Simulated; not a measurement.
A set of 12 reactions (group exchange), with CCSD(T)/CBS values in kJ/mol:

```
                                                                                                     reaction     ΔE
                                      `CS[SiH2][SeH]` + `[CH3][AlH][OH]` → `[OH][AlH][CH2][SeH]` + `CS[SiH3]`  104.5
                                                           `CS[SiH2]S` + `O[SiH3]` → `O[SiH2][SiH2]S` + CH₃SH   70.3
                    `C#[C][Sn]([Cl])([Cl])[Cl]` + `[F][AlH][F]` → `C#[C][Al]([F])[F]` + `[Cl][SnH]([Cl])[Cl]`  -45.7
                                                      `O[SiH2][SeH]` + `N[SiH3]` → `N[SiH2][SiH2][SeH]` + H₂O   88.1
                                                  `C=[C](Cl)[AlH][SiH3]` + BH₃ → `[BH2][AlH][SiH3]` + `C=CCl`   40.9
                                                  `FC(F)C(F)(F)C(F)F` + `FCF` → `FC(F)C(F)C(F)(F)C(F)F` + H–F  -31.7
`[SiH3]S[CH2][GeH3]` + `[SiH3][GeH2][SiH2][GeH2][SiH3]` → `[SiH3][GeH2][SiH2][GeH2][SiH2][GeH3]` + `CS[SiH3]`  -41.0
                                                          `BCC#C` + `C[O][GeH3]` → `[BH2][GeH2][O]C` + `C#CC`    8.3
                                                 `[OH][Al]([Cl])[Cl]` + `CCO` → `C[CH2][Al]([Cl])[Cl]` + `OO`  397.6
                                                   `CC(O)CO` + `[F][GaH][Cl]` → `O[CH2][Ga]([F])[Cl]` + `CCO`   14.2
                                                  `C=C[SiH2]I` + `O[SiH](F)CS` → `O[SiH](F)[SiH2]I` + `C=CCS`   45.5
                                                        `F[SiH2][GaH2]` + `CCCCl` → `ClC[SiH2][GaH2]` + `CCF`  164.6
```

Isolated molecules relaxed with PBE0-D4/def2-TZVP; ΔE leaves out vibrations. CCSD(T)/CBS is the MP2 limit (def2-TZVPP, def2-QZVPP) plus CCSD(T) − MP2 in def2-TZVPP, frozen cores. This one scheme is used for every species. Functionals use def2-TZVPP. B3LYP here is the variant with VWN-RPA as its local correlation; programs differ in this. Elements past krypton have def2 core potentials. For Ga, Ge, I, Se, Sn outer-core shells are correlated without core-valence functions, which leaves a few kJ/mol of doubt a bond. Scalar relativity is left out up to krypton. One conformer a species, not always the lowest. Close contacts that the SMILES don't draw, and that count in the energies: Se···Al 2.72 Å in `[OH][AlH][CH2][SeH]`; Ga···Cl 2.76 Å in `ClC[SiH2][GaH2]`.

(1) Give the mean, mean absolute and largest difference (level minus CCSD(T)/CBS, kJ/mol) for: PBE-D4, PBE0-D4, B3LYP-D4, ωB97X-V, ωB97M-V, B3LYP, HF/def2-TZVPP, SCS-MP2/def2-TZVPP, CCSD/def2-TZVPP, HF/def2-QZVPP, MP2/def2-QZVPP, HF/CBS(def2), MP2/CBS(def2), CCSD/CBS(def2). (Best estimate.)

The largest T1 diagnostic in the set is 0.014, for `C#[C][Al]([F])[F]` (customary mark 0.02).

CCSD(T)/CBS is a level of theory with its own doubt, and the functionals carry their triple-zeta basis error, so these figures describe this set and don't rank the functionals.

## Answers

(1) The calculation gave: 
| level | mean | mean absolute | largest |
| --- | --- | --- | --- |
| PBE-D4 | -11.0 | 13.1 | -35.1 |
| PBE0-D4 | -6.7 | 9.0 | -17.6 |
| B3LYP-D4 | -2.4 | 5.7 | 14.7 |
| ωB97X-V | -1.0 | 4.7 | -12.0 |
| ωB97M-V | 0.7 | 4.7 | -10.9 |
| B3LYP | -0.7 | 7.4 | 24.2 |
| HF/def2-TZVPP | 11.5 | 13.3 | 32.5 |
| SCS-MP2/def2-TZVPP | 5.6 | 6.5 | 14.3 |
| CCSD/def2-TZVPP | 1.3 | 3.1 | 7.9 |
| HF/def2-QZVPP | 12.5 | 14.2 | 35.0 |
| MP2/def2-QZVPP | 6.1 | 6.5 | 15.9 |
| HF/CBS(def2) | 12.7 | 14.3 | 35.4 |
| MP2/CBS(def2) | 5.7 | 6.7 | 16.7 |
| CCSD/CBS(def2) | 1.4 | 2.3 | 6.8 |

Wall-clock times of runs on species here (2 to 20 atoms): PBE-D4/def2-TZVPP single point (46 runs), 0.2 to 8.5 s each on 2 to 6 threads, plus one NVIDIA H100 GPU for 4 of the runs; B3LYP-D4/def2-TZVPP single point (46 runs), 0.25 to 18 s each on 2 to 6 threads, plus one NVIDIA H100 GPU for 4 of the runs; wB97X-V/def2-TZVPP single point (46 runs), 0.4 to 16 s each on 2 to 6 threads, plus one NVIDIA H100 GPU for 4 of the runs; CCSD(T)/def2-QZVPP single point (9 runs), 0.75 to 49 s each on 2 to 4 threads, plus one NVIDIA H100 GPU for one of the runs; PBE0-D4/def2-TZVP relaxation (46 runs), 0.76 s to 3.9 min each on 2 to 6 threads, plus one NVIDIA H100 GPU for 4 of the runs; PBE0-D4/def2-TZVP vibrational analysis (39 runs), 0.8 s to 6.1 min each on 2 to 4 threads, plus one NVIDIA H100 GPU for 2 of the runs. They ran on various AMD EPYC, Arm Neoverse and Intel Xeon processors (where recorded). Some hosts and some GPUs were shared, so the times are rough. The program was a development build.
